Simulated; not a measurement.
The gradient vanishes at this geometry of C2H6Si (point group Cs).

```xyz
9

Si     0.3000     0.5646    -0.0534
C     -1.4292    -0.1105     0.0625
C      1.7165    -0.3730    -0.0375
H      0.3745     2.0404    -0.1657
H     -1.4044    -1.1986     0.1418
H     -2.0141     0.1609    -0.8199
H     -1.9468     0.2905     0.9375
H      1.7049    -1.4541     0.0432
H      2.6987     0.0798    -0.1085
```
Charge 0, spin multiplicity 1.

Task: A frequency calculation with PBE0/def2-TZVP, restricted follows. What does it show?

Result: Minimum. Harmonic wavenumbers (cm⁻¹): 124, 223, 346, 589, 641, 686, 741, 802, 822, 894, 1026, 1277 (the lowest ones). Another start of this set ends 0.265 eV lower at this level (C=C[SiH3]; Cs).
